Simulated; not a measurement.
Species: Be3+. Configuration: 1s1 (the NIST ground configuration).

Calculated with a radial shooting solver on a logarithmic mesh with Libxc functionals: non-relativistic Kohn-Sham, exchange-only B88, spin-polarised, spherical densities, point nucleus; open shells are filled with parallel spins first.

Energy parts (hartree):
| part | energy |
|---|---|
| total | -7.98963 |
| kinetic | 7.98963 |
| electron-nucleus | -15.98901 |
| Hartree | 1.24519 |
| exchange | -1.23544 |

Orbitals (lengths in bohr, moments of r in powers of bohr):
| orbital | occ. | eigenvalue (hartree) | <r^4> | <1/r> |
|---|---|---|---|---|
| 1s up | 1 | -7.07470 | 0.09229 | 3.997 |

The highest occupied level is 1s up at -192.51 eV. Spin moment in Bohr magnetons: 1. Summed over all electrons, <r^2> = 0.1906 bohr^2, which gives a Langevin (diamagnetic) susceptibility term of -0.151 x 10^-6 cm^3/mol.

Timing: the calculation behind this took 0.02 s of wall time on one thread (processor not recorded).
